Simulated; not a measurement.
Problem. Predict a relaxed structure of W(SMe2)(CO)5 (C7H6O5SW), charge 0, singlet, at PBE-D4/def2-SVP.

Solution. 
```xyz
20

W    -0.359   -0.026   -1.202
S    -0.540    0.411    1.357
C     0.914    1.404    1.838
C    -0.117   -1.150    2.202
H     1.847    0.927    1.481
H     0.930    1.524    2.938
H     0.799    2.393    1.359
H     0.849   -1.544    1.831
H    -0.078   -0.978    3.295
H    -0.923   -1.870    1.968
C    -0.220   -0.359   -3.175
O    -0.129   -0.557   -4.321
C    -2.283    0.690   -1.454
O    -3.363    1.088   -1.612
C     1.549   -0.733   -0.911
O     2.628   -1.131   -0.723
C    -1.116   -1.926   -0.943
O    -1.545   -2.998   -0.801
C     0.374    1.881   -1.482
O     0.785    2.957   -1.644
```
The metal has 6 neighbours: S 2.60 Å, C 2.01 Å, C 2.07 Å, C 2.06 Å, C 2.06 Å, C 2.06 Å. This is one stationary point.

In the def2 sets W takes a core potential; there is no spin–orbit coupling. The relaxation made no stability test and no search for a lower SCF solution.

The PBE-D4/def2-SVP relaxation behind this (20 atoms in its input) needed 36 s of wall time on 4 threads of Arm Neoverse V2. Launch command: `dft run in.yaml --threads 4 --pin off --events-out ev --progress --plain --max-ram 6963MiB`. The host was shared, so the time is rough. The program was a development build.
